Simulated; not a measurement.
Species: Db III. Configuration: [Rn] 5f14 6d1.5 7s1.5 (fractional occupations, a model configuration). Method: scalar-relativistic Kohn-Sham, PBEsol, spin-polarised, spherical densities, point nucleus; open shells are filled with parallel spins first (spin-orbit coupling, left out, can overturn this in heavy ions); computed with a radial shooting solver on a logarithmic mesh with Libxc functionals.

Radial electron density D(r) = 4 pi r^2 rho(r):

```
   r/bohr * D(r) (the largest magnitude, 213, reaches the edge; | marks zero)
0.0006531 |       *
0.0007603 |        *
0.0008922 |          *
 0.001039 |            *
 0.001219 |              *
 0.001419 |                *
 0.001665 |                   *
 0.001939 |                      *
 0.002275 |                         *
 0.002648 |                             *
 0.003108 |                                *
 0.003618 |                                   *
 0.004212 |                                     *
 0.004943 |                                       *
 0.005754 |                                        *
 0.006753 |                                        *
 0.007861 |                                       *
 0.009226 |                                      *
  0.01074 |                                    *
   0.0126 |                                  *
  0.01467 |                                  *
  0.01722 |                                    *
  0.02004 |                                        *
  0.02352 |                                             *
  0.02738 |                                                   *
  0.03188 |                                                      *
  0.03741 |                                                      *
  0.04355 |                                                   *
  0.05111 |                                              *
   0.0595 |                                           *
  0.06982 |                                             *
  0.08129 |                                                 *
  0.09539 |                                                      *
    0.111 |                                                    *
   0.1303 |                                            *
   0.1517 |                                     *
   0.1766 |                                   *
   0.2073 |                                       *
   0.2413 |                                         *
   0.2831 |                                   *
   0.3296 |                          *
   0.3868 |                 *
   0.4503 |               *
   0.5285 |               *
   0.6152 |              *
    0.722 |            *
   0.8405 |         *
   0.9863 |      *
    1.148 |    *
    1.337 |   *
    1.569 | *
    1.826 |*
    2.143 |*
    2.495 *
    2.928 *
    3.408 *
        4 *
    4.656 *
    5.464 *
    6.361 *
    7.465 *
```

D(r) has 5 maxima, at r = 0.00628, 0.0345, 0.0993, 0.236, 0.541 bohr, and minima at 0.0138, 0.0614, 0.171, 0.469 bohr, inside which lie 1.79, 10.66, 30.32, 63.27 electrons.

The calculation behind this took 0.45 s of wall time on one thread (processor not recorded).
